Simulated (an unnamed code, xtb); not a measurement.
One start relaxed at several levels (xtb for GFN2-xTB, else the unnamed code in def2-TZVP; the unnamed code runs restricted): C3H5BN (charge +1), drawn as BN[c+]1cc1.

```xyz
10

B     -0.0649    -1.4805     1.2698
C     -0.9291     1.2551    -0.6522
C      0.2532     1.4588    -1.3328
C      0.1505     0.4269    -0.4229
N      0.7359    -0.6807     0.2537
H      0.4332    -2.3971     1.8238
H     -1.1854    -1.1909     1.5101
H     -1.9527     1.5370    -0.4473
H      0.8350     2.0179    -2.0526
H      1.7243    -0.9464     0.0503
```
Charge +1, spin multiplicity 1.

Bonds are judged by distance (1.2 times the sum of covalent radii, 1.32 for bridging hydrogen, 1.5 where pieces are held stiffly; atoms across a flat four-ring of two O, N, S or halogen bridges, and doubly bridged s-block atoms, are not joined).

```
level        first stationary point  lowering from it (kcal/mol)  final structure  point group  B–N bonds (Å)   C–C bonds (Å)  C–N bonds (Å)  lowest mode (cm⁻¹)  rough cost (core-s, shared machine)
-----------  ----------------------  ---------------------------  ---------------  -----------  -------------  --------------  -------------  ------------------  -----------------------------------
GFN2-xTB                    minimum                          0.0       same bonds           Cs          1.448  1.356 to 1.406          1.295                 176                                    -
PBE0-D3(BJ)                 minimum                          0.0       same bonds           Cs              …               …              …                   …                                  300
```

**Question.** Estimate the withheld PBE0-D3(BJ) entries.

**Answer.** 
- PBE0-D3(BJ), B–N bonds (Å): 1.450
- PBE0-D3(BJ), C–C bonds (Å): 1.342 to 1.378
- PBE0-D3(BJ), C–N bonds (Å): 1.314
- PBE0-D3(BJ), lowest mode (cm⁻¹): 182

GFN2-xTB: Another start of this set ends 17.3 kcal/mol lower at this level (B1C=CC=[NH+]1; Cs).
PBE0-D3(BJ): Another start of this set ends 25.9 kcal/mol lower at this level (B1C=CC=[NH+]1; Cs).
